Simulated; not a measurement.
`BCBS` + HCl → `BCBCl` + H₂S at 600 K and 1 bar (ligand exchange at a B–S bond).

Gas-phase electronic energies from the program, PBE0-D4/def2-TZVP geometries. CCSD(T)/CBS adds triple-zeta CCSD(T) − MP2 to the extrapolated MP2 energy (def2 sets, frozen cores). This one scheme is used for every species. Each species was taken in one conformer, which may not be the lowest.

```csv
species,CCSD(T)/CBS energy (Eh),H − E (kJ/mol),S (J/(mol·K))
`BCBS`,-489.03837,240.0,407.0
HCl,-460.38127,35.4,207.2
`BCBCl`,-550.44841,211.6,391.6
H₂S,-398.97279,60.8,230.9
```

H − E and S are ideal-gas, rigid-rotor, harmonic terms from PBE0-D4/def2-TZVP, for one conformer and one mirror image of each species. 1 Eh = 2625.50 kJ/mol, R = 8.31446 J/(mol·K).

Q: By hand: ΔE, ΔH, ΔS and ΔG.

A: ΔE = (-550.44841) + (-398.97279) − (-489.03837) − (-460.38127) = -0.00156 Eh = -4.1 kJ/mol. Δ(H − E) = 211.6 + 60.8 − 240.0 − 35.4 = -3.0, so ΔH = -7.1 kJ/mol. ΔS = 391.6 + 230.9 − 407.0 − 207.2 = 8.3 J/(mol·K). ΔG = -7.1 − 600 × (8.3)/1000 = -12.1 kJ/mol.

Q: By hand: the equilibrium constant, and the temperature at which ΔG would vanish if ΔH and ΔS stayed fixed.

A: log₁₀ K = −ΔG/(RT ln 10) = 1.1. ΔH and −TΔS have one sign here, so there is no such temperature.

TΔS isn't small against ΔH here. A doubt of 5 kJ/mol in ΔE shifts log₁₀ K by 0.4 here. Other conformers and mirror images would add mixing entropy, several J/(mol·K) or more a flexible species. Modes under 60 cm⁻¹, often nearly free rotors, make the harmonic entropy too high. These are equilibria of isolated gas molecules and say nothing of rates. Largest T1 diagnostic: 0.014 (customary marks: 0.02 for closed shells, 0.045 for open ones).

ΔS is within the doubt of such terms, so its sign, and with it that verdict, could turn.

Wall times of runs on species here (2 to 10 atoms): PBE0-D4/def2-TZVP relaxation (4 runs), 0.6 s to 5.3 min each; PBE0-D4/def2-TZVP vibrational analysis (4 runs), 1.5 s to 5.5 min each. They ran on 2 threads of Arm Neoverse V1 or Intel Xeon at 2.5 GHz (where recorded). Some hosts were shared, and the program was a development build.
